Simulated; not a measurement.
The same path of CH4ClNOSi (9 atoms, charge 0, multiplicity 1) was run twice with different band settings. Lost on the way: C4–O5, C4–H8. Made: O5–H8.

Level of theory: RKS BLYP/cc-pVDZ.

Relaxed end points:

```xyz
9
Properties=species:S:1:pos:R:3
N 0.881 0.916 -1.160
Si 0.108 -0.348 -0.263
Cl 0.809 -2.170 -1.036
C -0.558 -0.252 1.435
O -1.524 -0.228 0.205
H 0.402 1.823 -1.202
H 1.288 0.675 -2.068
H -0.610 0.690 2.013
H -0.708 -1.153 2.059
```

```xyz
9
Properties=species:S:1:pos:R:3
N 0.703 0.910 -1.080
Si 0.246 -0.408 -0.061
Cl 0.318 -2.138 -1.289
C 0.049 -0.084 1.717
O -1.473 -0.363 0.542
H 1.112 1.748 -0.658
H 1.010 0.761 -2.043
H -1.827 0.553 0.541
H -0.050 -1.025 2.312
```

Common settings: movable images 5; climbing image yes; optimiser quadratic models (default); start path through a guess of the saddle point; force threshold 0.05 eV/Å; iteration limit 60; end points relaxed.

| run | spring |
| --- | --- |
| 1 | 5.0 eV/Å² |
| 2 | 20.0 eV/Å² |

Problem. What does each run give, and how far can it be trusted?

Solution. Run 1: converged after 18 iterations, highest image 2.494 eV above the first end. A vibrational analysis at the climbing image gives one clearly imaginary mode, 1215i cm⁻¹: a first-order saddle point.
Run 2: converged after 15 iterations, highest image 2.494 eV above the first end. Another band between the same ends (5 images) ends at a top of the same energy, where a vibrational analysis finds 1 clearly imaginary mode.
The orbitals stay closed-shell, which can raise the energy where a bond breaks towards radicals; this wasn't checked here.

Wall time of the runs: BLYP/cc-pVDZ relaxation (2 runs, 9 atoms), 62 to 75 s each; BLYP/cc-pVDZ vibrational analysis, 97 s; BLYP/cc-pVDZ path search (2 runs, 9 atoms), 4 to 4.5 min each. They ran on 2 threads of Arm Neoverse N1. Launch command: `dft run input.yaml --threads 2 --pin off --max-ram 3072MiB --backend cpu --events-out ev --progress --plain --runs-dir out`. The times give a sense of scale, and aren't a controlled comparison. The hosts were shared with other jobs. The program was a development build.
